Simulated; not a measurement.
Correlation energies of C3H8Zn, SMILES `C[CH2][Zn][CH3]` by basis set

Cartesian coordinates in Å:
```
C -1.271 1.622 0.460
C 0.139 1.316 -0.047
Zn 0.579 -0.582 -0.209
C 1.015 -2.470 -0.370
H -1.448 1.203 1.454
H -1.458 2.699 0.530
H -2.041 1.209 -0.199
H 0.292 1.783 -1.027
H 0.881 1.778 0.614
H 0.218 -3.017 -0.880
H 1.157 -2.927 0.614
H 1.937 -2.614 -0.941
```

The species carries charge 0 and has multiplicity 1. For Zn the d shell is correlated and the shells below it are frozen. Scalar relativity is left out up to krypton. All single points use the PBE0-D4/def2-TZVP geometry. It is one conformer, not always the lowest. Frozen core, restricted reference.

```csv
basis,HF (Eh),MP2 corr.
def2-SVP,-1895.70990,-0.75493
def2-TZVPP,-1896.08174,-1.06071
def2-QZVPP,-1896.12882,-1.13018
```

(1) Estimate the CCSD correlation energy and the (T) correction in each basis where they were run (hartree).

## Answers

(1) 
```json
{"basis": "def2-SVP", "CCSD corr.": "-0.77969", "(T)": "-0.02275"}
{"basis": "def2-TZVPP", "CCSD corr.": "-1.05070", "(T)": "-0.03755"}
```

Wall-clock times of runs on this molecule (12 atoms): PBE0-D4/def2-QZVPP single point, 3.2 s; PBE0-D4/def2-TZVP vibrational analysis, 99 s. They ran on one NVIDIA H100 GPU, with 2 threads of AMD EPYC 7R13. The hosts and some GPUs were shared, and the program was a development build.
